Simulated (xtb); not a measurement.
Someone meant to run GFN2-xTB with ALPB(water) (xtb 6.7.1) on CHOS, charge +1, singlet, geometry from GFN2-xTB.

Here is a job for xtb.
```
$ xtb mol.xyz --gfn 2 --chrg 1 --uhf 0 --alpb water --iterations 3 --json

# file mol.xyz
4

O     -0.05168487     0.00758199    -1.62217986
C      0.02888989    -0.02120432    -0.40228227
S     -0.02233192     0.02665716     1.10304489
H      0.59745029    -0.35994452    -2.25758581
```

It wrote (shortened):

```
          :  -> wf. convergence          0.1000000E-03 e    :
          :  Broyden damping             0.4000000          :
          :  net charge                          1          :
          :  unpaired electrons                  0          :
          ...................................................
ERROR STOP

Error termination. Backtrace:

 iter      E             dE          RMSdq      gap      omega  full diag
   1     -9.6527484 -0.965275E+01  0.622E+00    4.12       0.0  T
   2     -9.6536733 -0.924883E-03  0.374E+00    4.16       1.0  T
   3     -9.6513469  0.232642E-02  0.120E+00    3.95       1.0  T

   *** convergence criteria cannot be satisfied within 3 iterations ***

         #    Occupation            Energy/Eh            Energy/eV
      -------------------------------------------------------------
         1        2.0000           -0.8349067             -22.7190
         2        2.0000           -0.8118264             -22.0909
         3        2.0000           -0.7307752             -19.8854
         4        2.0000           -0.6686203             -18.1941
         5        2.0000           -0.6555117             -17.8374
         6        2.0000           -0.5993333             -16.3087
         7        2.0000           -0.5119062             -13.9297
         8        2.0000           -0.4970344             -13.5250 (HOMO)
         9                         -0.3517208              -9.5708 (LUMO)
        10                         -0.3320471              -9.0355
        11                         -0.2023246              -5.5055
        12                         -0.0651410              -1.7726
        13                         -0.0651372              -1.7725
       ...                                ...                  ...
        18                          1.2210358              33.2261
      -------------------------------------------------------------
                  HL-Gap            0.1453135 Eh            3.9542 eV
             Fermi-level           -0.4243776 Eh          -11.5479 eV

########################################################################
[ERROR] Program stopped due to fatal error
-3- Single point calculation terminated
-2- xtb_calculator_singlepoint: Electronic structure method terminated
-1- scf: Self consistent charge iterator did not converge
########################################################################

abnormal termination of xtb
```

Task: What went wrong, and how is it mended?

Result: --iterations 3 is too few SCF cycles. The run doesn't converge: `-1- scf: Self consistent charge iterator did not converge`. Mend: leave the default.
```diff
-$ xtb mol.xyz --gfn 2 --chrg 1 --uhf 0 --alpb water --iterations 3 --json
+$ xtb mol.xyz --gfn 2 --chrg 1 --uhf 0 --alpb water --json
```
The mended run converges to -9.54753 Eh.
